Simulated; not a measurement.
Values are calculated unless marked as measured or tabulated.
Species: neutral uranium. Configuration: [Hg] 5f3 6p5 6d1 7s2 6f1 (not the ground configuration).

Level of theory: Dirac Kohn-Sham, PBE, spin-unpolarised, spherical densities, finite nucleus; open shells fill j = l - 1/2 first; Fermi nuclear charge, rms radius 5.8571 fm (a radial shooting solver on a logarithmic mesh with Libxc functionals).

Energy parts (hartree):
| part | energy |
|---|---|
| total | -28064.0310 |
| kinetic | 34315.3542 |
| electron-nucleus | -72348.6298 |
| Hartree | 10447.3316 |
| exchange-correlation | -478.0871 |

Orbitals (lengths in bohr, moments of r in powers of bohr):
| orbital | occ. | eigenvalue (hartree) | <1/r> |
|---|---|---|---|
| 1s1/2 | 2 | -4250.175 | 122.4 |
| 2s1/2 | 2 | -794.0621 | 30.96 |
| 2p1/2 | 2 | -766.5323 | 30.95 |
| 2p3/2 | 4 | -625.9035 | 22.79 |
| 3s1/2 | 2 | -200.6492 | 11.27 |
| 3p1/2 | 2 | -187.9433 | 11.19 |
| 3p3/2 | 4 | -155.5442 | 9.030 |
| 3d3/2 | 4 | -135.1102 | 8.934 |
| 3d5/2 | 6 | -128.5341 | 8.498 |
| 4s1/2 | 2 | -51.32012 | 4.831 |
| 4p1/2 | 2 | -45.55855 | 4.724 |
| 4p3/2 | 4 | -37.11290 | 3.983 |
| 4d3/2 | 4 | -27.85320 | 3.802 |
| 4d5/2 | 6 | -26.29919 | 3.650 |
| 4f5/2 | 6 | -14.13334 | 3.382 |
| 4f7/2 | 8 | -13.72857 | 3.325 |
| 5s1/2 | 2 | -11.60152 | 2.141 |
| 5p1/2 | 2 | -9.36108 | 2.030 |
| 5p3/2 | 4 | -7.36651 | 1.756 |
| 5d3/2 | 4 | -4.07056 | 1.533 |
| 5d5/2 | 6 | -3.77470 | 1.476 |
| 6s1/2 | 2 | -2.01252 | 0.9078 |
| 6p1/2 | 2 | -1.35835 | 0.8066 |
| 6p3/2 | 3 | -1.02203 | 0.6943 |
| 5f5/2 | 3 | -0.39911 | 0.9443 |
| 5f7/2 | 0 | -0.36706 | 0.9201 |
| 7s1/2 | 2 | -0.31397 | 0.3486 |
| 6d3/2 | 1 | -0.29721 | 0.4694 |
| 6d5/2 | 0 | -0.27205 | 0.4478 |
| 7p1/2 | 0 | -0.18380 | 0.2855 |
| 7p3/2 | 0 | -0.14407 | 0.2502 |
| 7d3/2 | 0 | -0.03794 | 0.1159 |
| 7d5/2 | 0 | -0.03664 | 0.1105 |
| 6f5/2 | 1 | -0.01551 | 0.06893 |
| 6f7/2 | 0 | -0.01548 | 0.06878 |

The highest occupied level is 6f5/2 at -0.422 eV. The configuration is held as typed, so some empty levels lie below it. The density falls to 0.001 e/bohr^3 at r = 5.03 bohr.

Cost: the calculation behind this took 0.33 s of wall time on one thread (processor not recorded).
